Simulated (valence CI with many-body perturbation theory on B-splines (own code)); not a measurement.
## Db⁸²⁺ in three bases

Computed by valence CI with perturbative core correlation (CI+MBPT): five valence electrons over a frozen Dirac-Fock core [Ar], radial functions for each j: 7 s, 7 p, 8 d, 6 f, 4 g, 1 h, with the one-electron correlation potential Σ1 (screened to all orders), the two-electron term Σ2, the three-electron term Σ3, Breit, model QED; selected single and double excitations, second order for the rest, scaled by the run's own slope (own B-spline code, finite nucleus).

No measured spectrum was set against this ion. As an estimate, large intervals hold to a few tenths of a per cent, small ones and those within an open d or f shell to about a per cent. The list stops below the first excitations out of the core. Only levels of the ground parity were solved; by the run's estimate the other parity begins above the list, which can be wrong where configurations are misplaced.

The reference run has the lowest level (3d3/2^4 3d5/2) J=5/2 and an ionisation energy of 11442.7 eV. Its largest variational space holds 19997 state functions.

Levels are named by their leading jj configuration (3d3/2^4 stands for four electrons in 3d with j = 3/2), which in mixed levels can hold well under half, so a name can repeat and another be missing. Letters in brackets count levels of one name in rising energy.

Changed runs:
A. basis 6 s, 6 p, 5 d, 5 f, 1 g
B. basis 5 s, 5 p, 4 d, 4 f

Excitation energies of the reference run in cm⁻¹, and shifts in cm⁻¹:

```tsv
Level	Reference	A	B
(3d3/2^3 3d5/2^2) J=5/2 [a]	2819590	-234	-588
(3d3/2^3 3d5/2^2) J=11/2	2933810	+179	+324
(3d3/2^3 3d5/2^2) J=7/2 [a]	2942660	-40	+157
(3d3/2^3 3d5/2^2) J=3/2	2985450	-20	+144
(3d3/2^3 3d5/2^2) J=9/2	3027400	+120	+735
(3d3/2^3 3d5/2^2) J=5/2 [b]	3092160	+75	+1014
(3d3/2^3 3d5/2^2) J=7/2 [b]	3140160	+101	+1036
(3d3/2^3 3d5/2^2) J=1/2	3179490	+106	+1231
Ionisation energy (eV)	11442.7	-0.08	-0.2
```

Time and hardware: 3 timed runs behind this took 25 to 51 s of wall time each, on one thread of Arm Neoverse N1. The hosts were shared with other jobs.
